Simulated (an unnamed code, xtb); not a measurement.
CH10BNOSi2: 3 structures ranked

3 gas-phase structures of CH10BNOSi2, from a drawn sample of its isomers (lower ones may exist). Each was relaxed with GFN2-xTB; where two conformers were screened, the lower at r2SCAN-D4/def2-SVP//GFN2-xTB is listed:

A. `BN([SiH3])[SiH2]OC`, a singlet
B. `B[SiH2]N[SiH2]OC`, a singlet
C. a singlet given by its coordinates

C (Å):

```xyz
16

C    -0.7034    0.8817    1.9940
B    -0.1146    1.9282   -0.2480
N     2.0606    0.1894   -0.6712
O     0.1612    0.8151    0.8975
Si    1.2773    1.5280   -1.5853
Si    1.4185   -0.2874    0.8120
H    -0.0149    2.9804    0.3124
H    -1.2431    1.7360   -0.5947
H     1.0106    0.8999   -2.9020
H     2.4259    2.4124   -1.8938
H     2.8556   -0.2868   -1.0572
H     2.2474   -0.0389    1.9966
H     0.7748   -1.6045    0.8705
H    -1.7380    0.7907    1.6528
H    -0.5902    1.8453    2.4989
H    -0.4863    0.0801    2.7000
```

Close contacts (Å): C1–O4 1.40, B2–O4 1.62, B2–Si5 1.97, N3–Si5 1.80, N3–Si6 1.69, O4–Si6 1.67, C1–H14 1.09, C1–H15 1.09, C1–H16 1.09, B2–H7 1.20, B2–H8 1.20, N3–H11 1.00, Si5–H9 1.48, Si5–H10 1.48, Si6–H12 1.47, Si6–H13 1.47.

Task: Which do you expect lowest at r2SCAN-D4/def2-SVP//GFN2-xTB, and how would the others follow?

Result: Calculated order at r2SCAN-D4/def2-SVP//GFN2-xTB: A (0.0), C (19.7), B (39.9) kcal/mol.

Energies above the lowest of each column, in kcal/mol; the last columns are at r2SCAN-D4/def2-SVP geometries:

```json
{"structure": "A", "GFN2-xTB": "0.0", "HF/STO-3G": "0.0", "r2SCAN-D4/def2-SVP//GFN2-xTB": "0.0", "r2SCAN-D4/def2-SVP": "0.0", "CCSD(T)/def2-SVP + ΔMP2/def2-TZVPP": "0.0"}
{"structure": "C", "GFN2-xTB": "22.8", "HF/STO-3G": "5.8", "r2SCAN-D4/def2-SVP//GFN2-xTB": "19.7", "r2SCAN-D4/def2-SVP": "17.7", "CCSD(T)/def2-SVP + ΔMP2/def2-TZVPP": "19.9"}
{"structure": "B", "GFN2-xTB": "41.3", "HF/STO-3G": "51.7", "r2SCAN-D4/def2-SVP//GFN2-xTB": "39.9", "r2SCAN-D4/def2-SVP": "37.2", "CCSD(T)/def2-SVP + ΔMP2/def2-TZVPP": "35.9"}
```

Every level run on A puts it lowest or level with the lowest. Flexible structures stand in one conformer each, not always the lowest. The ΔMP2 step shifts differences by up to 3.8 kcal/mol, which makes them less sure. ΔMP2 is the change of the MP2 energy from the smaller to the larger basis.

Programs: unnamed code, xtb 6.7.1.

Wall time of the runs with 16 atoms in the input: unnamed code (15 runs), 0.2 to 66 s each. They ran on 2 threads of Intel Xeon 6975P-C (Granite Rapids). The hosts were shared with other jobs. The unnamed code was a development build.
